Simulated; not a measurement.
C3H10AlN, SMILES `C[CH](C)[AlH][NH2]`, 15 atoms. Total charge 0; spin multiplicity 1. Hardware: A = 2 threads of an AMD EPYC 7R13 on a shared host; B = 2 threads of an AMD EPYC 7R13 on a shared host and a share of an NVIDIA H100 80 GB. Correlated methods freeze the cores. Open-shell runs search over several starts.

**Question.** How many basis functions does each run have, and how long does it take? RKS PBE0-D4/def2-QZVPP energy [B]; RHF-MP2/cc-pV(Q+d)Z energy [B]; RKS ωB97M-V/def2-TZVPP energy and forces [B]; RKS PBE0-D4/def2-TZVP frequencies [B]; UKS B3LYP-D4/def2-TZVPP energy of the cation [B]; UHF-MP2/def2-QZVPP energy of the cation [B]; UHF-CCSD(T)/def2-TZVPP energy of the cation [B]; RHF-CCSD(T)/cc-pV(D+d)Z energy [B]; UKS ωB97X-V/def2-TZVPP energy of the cation [B]; direct RPA on PBE orbitals/def2-TZVPP energy [B]; RHF-MP2/def2-QZVPP energy [B]; RKS PBE0-D4/def2-SVP energy [A]. (Estimate.)

**Answer.** Computed: Other jobs shared the machine, so times are rough.

| level | job | functions | wall time | peak host memory (GiB) |
| --- | --- | --- | --- | --- |
| RKS PBE0-D4/def2-SVP | energy [A] | 124 | 2.9 s | 0.66 |
| RHF-CCSD(T)/cc-pV(D+d)Z | energy [B] | 129 | 6 s | 0.77 |
| RKS PBE0-D4/def2-QZVPP | energy [B] | 598 | 9 s | 1.1 |
| direct RPA on PBE orbitals/def2-TZVPP | energy [B] | 306 | 11 s | 1.4 |
| RHF-MP2/def2-QZVPP | energy [B] | 598 | 12 s | 1.2 |
| UKS B3LYP-D4/def2-TZVPP | energy of the cation [B] | 306 | 14 s | 0.87 |
| RHF-MP2/cc-pV(Q+d)Z | energy [B] | 584 | 14 s | 1.2 |
| UKS ωB97X-V/def2-TZVPP | energy of the cation [B] | 306 | 17 s | 1 |
| RKS ωB97M-V/def2-TZVPP | energy and forces [B] | 306 | 17 s | 0.91 |
| UHF-MP2/def2-QZVPP | energy of the cation [B] | 598 | 19 s | 1.3 |
| UHF-CCSD(T)/def2-TZVPP | energy of the cation [B] | 306 | 43 s | 0.84 |
| RKS PBE0-D4/def2-TZVP | frequencies [B] | 221 | 3.3 min | 0.84 |

B3LYP here is the variant with VWN-RPA as its local correlation; programs differ in this.
